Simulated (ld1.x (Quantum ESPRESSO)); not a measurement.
**Logarithmic derivatives: Pa, PAW**

protactinium, PAW, made with ld1.x (Quantum ESPRESSO) 7.5 (PBE, non-relativistic). Core [Xe] 4f14 5d10, reference 5f2 6s2 6p6 6d1 7s1 7p0 (charge +1). Waves: 6s (bound): rcut 3.38, rcutus 3.74 bohr; 7s (bound): rcut 3.38, rcutus 3.74 bohr; 6p (bound): rcut 3.92, rcutus 5.10 bohr; 7p (bound, empty): rcut 3.92, rcutus 5.10 bohr; 6d (bound): rcut 4.48, rcutus 5.52 bohr; 6d channel at 3.3 Ry: rcut 4.48, rcutus 5.52 bohr; 5f (bound): rcut 1.78, rcutus 2.26 bohr; 5f channel at 1.2 Ry: rcut 1.78, rcutus 2.26 bohr. Local part: all-electron potential smoothed inside 2.26 bohr (lloc = -1). Core correction: a·sin(br)/r model core inside 1.50 bohr. Augmentation charge: BESSEL, radius 1.28 bohr.

The phase is arctan(r·u′/u) with u = r·R(r), unwrapped; energies in Ry, scanned from -5 to 5 Ry. A pole is an energy at which the radial function vanishes at the test radius. The pseudo phase is shifted by a multiple of π to meet the all-electron one at the reference energy, and phase errors are pseudo minus all-electron; the curves can meet again beyond the range given. Levels narrower than the energy grid can be missing from the lists of poles.

```json
{"channel": "s", "radius (bohr)": "6.02", "reference energy (Ry)": "-0.57", "poles, all-electron": "-0.43, 1.12, 3.49", "poles, pseudo": "-0.40, 1.68", "unbroken range about the reference energy with phases within 0.05 rad": "-0.6 to -0.2", "phase error 1 Ry above the reference energy (rad)": "+1.502"}
{"channel": "p", "radius (bohr)": "6.02", "reference energy (Ry)": "-0.39", "poles, all-electron": "-0.12, 1.53, 3.97", "poles, pseudo": "-0.13, 0.67, 2.24, 4.93", "unbroken range about the reference energy with phases within 0.05 rad": "below 0.1", "phase error 1 Ry above the reference energy (rad)": "-1.583"}
{"channel": "d", "radius (bohr)": "6.02", "reference energy (Ry)": "-0.66", "poles, all-electron": "-0.63, 0.54, 2.38, 4.96", "poles, pseudo": "-0.63, 2.04, 4.21", "unbroken range about the reference energy with phases within 0.05 rad": "-0.7 to -0.5", "phase error 1 Ry above the reference energy (rad)": "+1.771"}
{"channel": "f", "radius (bohr)": "6.02", "reference energy (Ry)": "-1.03", "poles, all-electron": "0.39, 1.77, 3.83", "poles, pseudo": "0.39, 1.77, 3.92", "unbroken range about the reference energy with phases within 0.05 rad": "below 2.6", "phase error 1 Ry above the reference energy (rad)": "+0.004"}
```

Note: ghost states, extra bound levels that the all-electron valence spectrum of the same l lacks: d at -445.2 eV, s at -6.9 eV. A true bound ghost makes a file unfit for plane-wave use.

Phases in the s channel:

```csv
E (Ry),all-electron,pseudo
-5.00,1.492,1.492
-4.48,1.487,1.487
-3.96,1.481,1.481
-3.44,1.474,1.474
-2.92,1.464,1.464
-2.40,1.449,1.449
-1.88,1.427,1.427
-1.36,1.383,1.382
-0.84,1.193,1.180
-0.32,-1.663,-1.627
0.20,-2.475,-1.957
0.72,-4.589,-4.340
1.24,-4.736,-4.642
1.76,-4.865,-4.722
2.28,-7.004,-4.785
2.80,-7.757,-4.904
3.32,-7.837,-6.628
3.84,-7.888,-7.702
4.36,-7.961,-7.796
4.88,-8.651,-7.836
```

Timing: the run behind this took 2.9 s of wall time on one thread (processor not recorded).
